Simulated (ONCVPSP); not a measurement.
Building the ONCV potential for germanium (PBE, scalar-relativistic).

| Property | Result |
| --- | --- |
| Element | Ge |
| Generator | ONCVPSP 4.0.1 |
| Type | optimised norm-conserving Vanderbilt (ONCV) |
| Functional | PBE |
| Relativity | scalar-relativistic |
| Frozen core | [Ar] |
| Valence charge | 14 |
| Reference configuration | 3d10 4s2 4p0.5 (charge +1.5) |
| Partial waves | 4s: rc 1.35 bohr, ncon 3, nbas 7, qcut 4.8 1/bohr, 1 projector; 4p: rc 1.75 bohr, ncon 4, nbas 8, qcut 5.7 1/bohr, 2 projectors, debl 0.4 Ha; 3d: rc 1.15 bohr, ncon 4, nbas 8, qcut 13 1/bohr, 2 projectors, debl 3.7 Ha |
| Local potential | polynomial inside 1.10 bohr (lpopt 5, dvloc0 2 Ha) |
| Core correction | Teter function, fcfact 5.25, rcfact 1.4 |

In the p channel the program set the typed energies aside and used -0.566, 0.250 Ha.

All-electron outer shells of the reference configuration (PBE, scalar-relativistic, ld1.x):

```json
{"shell": "3s", "level (eV)": "-182.77", "outermost node (bohr)": "0.26", "outermost maximum (bohr)": "0.54"}
{"shell": "3p", "level (eV)": "-129.90", "outermost node (bohr)": "0.23", "outermost maximum (bohr)": "0.54"}
{"shell": "3d", "level (eV)": "-43.55", "outermost node (bohr)": "–", "outermost maximum (bohr)": "0.50"}
{"shell": "4s", "level (eV)": "-24.43", "outermost node (bohr)": "0.77", "outermost maximum (bohr)": "1.69"}
{"shell": "4p", "level (eV)": "-15.40", "outermost node (bohr)": "0.82", "outermost maximum (bohr)": "2.03"}
```

Problem. Does the generator finish with these settings?

Solution. Yes, a potential is produced and its reference levels are reproduced.

Problem. Estimate the cutoffs (Ha) at which the residual kinetic energy of the hardest occupied pseudo-wave falls to 1 and 0.1 mHa per electron.

Solution. 73 Ha and 81 Ha.

Problem. Does the potential have ghost states?

Solution. Ghosts flagged at negative energy: s at -30.2 eV; GHOST(+) flagged for p at 106.1 eV. A true bound ghost makes a file unfit for plane-wave use.

Problem. Which valence shell sets the plane-wave cutoff?

Solution. 3d: 73 Ha for 1 mHa per electron, against 9 Ha for 4s.

Its largest configuration-test error is -13 meV (3d10 4s2 4p2). 2 of 4 tests not solved or not reliable.

Timing: the ONCVPSP run behind this needed 5 s of wall time on one thread (processor not recorded).
